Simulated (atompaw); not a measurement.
Rb: PAW (atompaw) pseudisation with PBE, scalar-relativistic reference atom.

rubidium (Rb), PAW, made with atompaw 4.2.0.5 (PBE, scalar-relativistic). Core [Ar] 3d10, reference 4s2 4p6 5s1 5p0. Waves: 4s (bound): rc 2.20 bohr; 5s (bound): rc 3.00 bohr; 4p (bound): rc 2.35 bohr; 5p (bound, empty): rc 3.00 bohr; 4d channel at 0.4 Ry: rc 3.00 bohr; 4d channel at 3.15 Ry: rc 3.00 bohr. Local part: ultrasoft scheme with l = 3 at 0 Ry, radius 2.30 bohr. Core correction: smooth core density matched at 2.50 bohr. Augmentation charge: sinc compensation charge, radius 2.85 bohr; PAW radius 3.00 bohr; waves and projectors: custom polynom2 7 10 vanderbiltortho.

All-electron outer shells of the reference configuration (PBE, scalar-relativistic, ld1.x):

```json
{"shell": "3p", "level (eV)": "-224.88", "outermost node (bohr)": "0.19", "outermost maximum (bohr)": "0.44"}
{"shell": "3d", "level (eV)": "-103.96", "outermost node (bohr)": "–", "outermost maximum (bohr)": "0.39"}
{"shell": "4s", "level (eV)": "-31.89", "outermost node (bohr)": "0.62", "outermost maximum (bohr)": "1.25"}
{"shell": "4p", "level (eV)": "-15.96", "outermost node (bohr)": "0.64", "outermost maximum (bohr)": "1.42"}
{"shell": "5s", "level (eV)": "-2.23", "outermost node (bohr)": "1.79", "outermost maximum (bohr)": "4.38"}
{"shell": "5p", "level (eV)": "-0.75", "outermost node (bohr)": "2.21", "outermost maximum (bohr)": "6.21"}
```

**Question.** Estimate the cutoffs (Ry, on a coarse ladder) from which the occupation-weighted sum of valence levels, in a spherical-Bessel basis at the reference potential, stays within 10 and 1 mRy of its value at 400 Ry.

**Answer.** 18 Ry and 30 Ry.

**Question.** What does a ghost test show?

**Answer.** No extra level below or beside the all-electron valence levels (s, p, d, f tested). The logarithmic derivative shows an extra or strongly shifted pseudo pole above the reference energy (s near 1.41 Ry, p near 0.65 Ry).

**Question.** Is the overlap operator S = 1 + Σ q|β⟩⟨β| positive definite (Bessel basis up to 400 Ry)?

**Answer.** Yes: its lowest eigenvalue is 0.41 (p channel).

Time and hardware: the atompaw run behind this took 12 s on one thread (processor not recorded).
